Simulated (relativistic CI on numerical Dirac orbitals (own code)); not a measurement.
# Calculated levels, Cf59+

Calculated at this level of theory: Dirac-Coulomb-Breit CI, orbitals from a KLI potential per configuration, model QED, unscaled Slater integrals (own radial code, finite nucleus).

CI space (outside the closed core [Ar] 3d10): 4s²4p⁶4d³, 4s²4p⁶4d²4f, 4s²4p⁵4d⁴, 4s4p⁶4d⁴, 4s4p⁶4d³4f, 4s²4p⁶4d4f5s, 4s²4p⁶4d²5s, 4s²4p⁶4d²5p, 4s²4p⁶4d²5d, 4s²4p⁵4d³5s, 4s²4p⁶4d4f², 4s²4p⁶4f³, 4s4p⁶4d4f³, 4s²4p⁶4f²5s, 4s²4p⁶4f²5p, 4s²4p⁶4d5s², 4s²4p⁶4f5s², 4s4p⁶4d4f5s², 4s²4p⁶5s²5p. Double excitations out of closed p, d and f shells are left out; levels of such configurations are missing from the list, as are those of other unlisted configurations, and high levels can miss mixing partners. These lack a partner that the ground configuration has and come out too high: 4s²4p⁶4d²5d, 4s²4p⁵4d³5s.

The lowest level is 4s²4p⁶4d³ ²D3/2, with 43 % of that term; Hund's rules for 4s²4p⁶4d³ give ⁴F with J = 3/2, of which the calculation keeps J, while another term leads.

```csv
No.,Configuration,Term,J,E (eV),%,Next component (%),jj configuration (%)
1,4s²4p⁶4d³,²D,3/2,0.000,43,39 ⁴F,4d3/2^3 (99)
2,4s²4p⁶4d³,⁴F,5/2,76.212,78,19 ²D,4d3/2^2 4d5/2 (100)
3,4s²4p⁶4d³,⁴P,3/2,79.386,38,34 ⁴F,4d3/2^2 4d5/2 (100)
4,4s²4p⁶4d³,⁴P,1/2,82.739,56,44 ²P,4d3/2^2 4d5/2 (100)
5,4s²4p⁶4d³,²H,9/2,82.791,49,41 ²G,4d3/2^2 4d5/2 (100)
6,4s²4p⁶4d³,²G,7/2,82.921,50,26 ⁴F,4d3/2^2 4d5/2 (99)
7,4s²4p⁶4d³,²D,5/2,97.262,51,25 ²F,4d3/2^2 4d5/2 (99)
8,4s²4p⁶4d³,⁴F,7/2,157.593,72,26 ²G,4d3/2 4d5/2^2 (100)
9,4s²4p⁶4d³,⁴F,9/2,161.044,48,40 ²H,4d3/2 4d5/2^2 (99)
10,4s²4p⁶4d³,⁴P,3/2,163.108,40,36 ²D,4d3/2 4d5/2^2 (100)
11,4s²4p⁶4d³,²P,1/2,165.026,56,44 ⁴P,4d3/2 4d5/2^2 (100)
12,4s²4p⁶4d³,⁴P,5/2,165.244,48,31 ²D,4d3/2 4d5/2^2 (99)
13,4s²4p⁶4d³,²H,11/2,166.961,100,,4d3/2 4d5/2^2 (100)
14,4s²4p⁶4d³,²F,7/2,171.573,74,24 ²G,4d3/2 4d5/2^2 (99)
15,4s²4p⁶4d³,²F,5/2,171.613,45,41 ²D,4d3/2 4d5/2^2 (99)
16,4s²4p⁶4d³,²D,3/2,183.556,84,12 ²P,4d3/2 4d5/2^2 (99)
17,4s²4p⁶4d³,²G,9/2,242.267,47,42 ⁴F,4d5/2^3 (100)
18,4s²4p⁶4d³,²P,3/2,249.671,45,36 ²D,4d5/2^3 (99)
19,4s²4p⁵4d⁴,⁴P°,3/2,253.460,20,19 ⁴D°,4p3/2^3 4d3/2^4 (98)
20,4s²4p⁶4d³,²D,5/2,255.530,57,21 ²F,4d5/2^3 (99)
21,4s²4p⁵4d⁴,⁴D°,5/2,324.321,28,23 ⁶D°,4p3/2^3 4d3/2^3 4d5/2 (98)
22,4s²4p⁵4d⁴,⁴P°,1/2,329.945,27,24 ²P°,4p3/2^3 4d3/2^3 4d5/2 (99)
23,4s²4p⁵4d⁴,²F°,7/2,330.841,24,23 ⁴D°,4p3/2^3 4d3/2^3 4d5/2 (97)
24,4s²4p⁵4d⁴,²D°,3/2,330.911,26,22 ⁴F°,4p3/2^3 4d3/2^3 4d5/2 (98)
25,4s²4p⁵4d⁴,⁴F°,9/2,331.173,27,21 ⁴G°,4p3/2^3 4d3/2^3 4d5/2 (98)
26,4s²4p⁵4d⁴,⁴G°,11/2,334.547,30,30 ²H°,4p3/2^3 4d3/2^3 4d5/2 (99)
27,4s²4p⁵4d⁴,²G°,7/2,335.965,21,20 ²F°,4p3/2^3 4d3/2^3 4d5/2 (97)
28,4s²4p⁵4d⁴,²F°,5/2,339.084,23,22 ²D°,4p3/2^3 4d3/2^3 4d5/2 (96)
29,4s²4p⁵4d⁴,⁴D°,3/2,342.169,21,18 ⁴P°,4p3/2^3 4d3/2^3 4d5/2 (95)
30,4s²4p⁵4d⁴,⁴D°,5/2,343.946,23,17 ²D°,4p3/2^3 4d3/2^3 4d5/2 (95)
31,4s²4p⁵4d⁴,²G°,9/2,346.132,32,21 ⁴F°,4p3/2^3 4d3/2^3 4d5/2 (98)
32,4s²4p⁵4d⁴,²F°,7/2,348.116,24,24 ⁴F°,4p3/2^3 4d3/2^3 4d5/2 (97)
33,4s²4p⁵4d⁴,²F°,5/2,349.126,27,21 ⁴G°,4p3/2^3 4d3/2^3 4d5/2 (71)
34,4s²4p⁵4d⁴,²D°,3/2,354.804,27,21 ⁴F°,4p3/2^3 4d3/2^3 4d5/2 (65)
35,4s²4p⁵4d⁴,⁴D°,1/2,355.477,26,23 ²P°,4p3/2^3 4d3/2^3 4d5/2 (67)
36,4s²4p⁶4d²4f,⁴H°,7/2,369.818,45,40 ²G°,4d3/2^2 4f5/2 (98)
37,4s²4p⁶4d²4f,⁴I°,9/2,370.932,57,33 ²H°,4d3/2^2 4f5/2 (98)
38,4s²4p⁶4d²4f,²P°,1/2,387.385,31,17 ⁴D°,4d3/2^2 4f5/2 (67)
39,4s²4p⁶4d²4f,²F°,5/2,390.334,39,29 ⁴G°,4d3/2^2 4f5/2 (96)
40,4s²4p⁶4d²4f,²F°,7/2,397.377,16,15 ⁴G°,4d3/2^2 4f7/2 (59)
41,4s²4p⁶4d²4f,⁴F°,5/2,399.842,16,15 ⁴D°,4d3/2^2 4f7/2 (63)
42,4s²4p⁶4d²4f,⁴P°,3/2,400.109,15,13 4s²4p⁵4d⁴ ⁶D°,4d3/2^2 4f7/2 (51)
43,4s²4p⁶4d²4f,⁴I°,11/2,401.870,23,21 ²H°,4d3/2^2 4f7/2 (71)
44,4s²4p⁶4d²4f,⁴H°,9/2,401.880,19,15 ²G°,4d3/2^2 4f7/2 (58)
45,4s²4p⁵4d⁴,⁶D°,7/2,403.077,23,19 ⁴D°,4p3/2^3 4d3/2^2 4d5/2^2 (84)
```

Energies count from the lowest computed level; ° marks odd parity. Filled j subshells are mostly left out of the jj labels.

The mean weight of the leading LS term, summed over parents, in these 45 levels is 39 %, and that of the leading jj configuration (from the same eigenvectors) 91 %, so jj coupling describes them better and the LS labels are nominal.

At this charge energies of transitions that change n are usually good to better than 1 %, and those within a shell (Δn = 0) to a few per cent.

LS names give the leading component of a level, which can be under half, so a name can repeat, a term be missing and a line seem to break the LS rules.

Run time: the calculation behind this took 2.6 s of wall time on one thread of Arm Neoverse N1. The host was shared with other jobs.
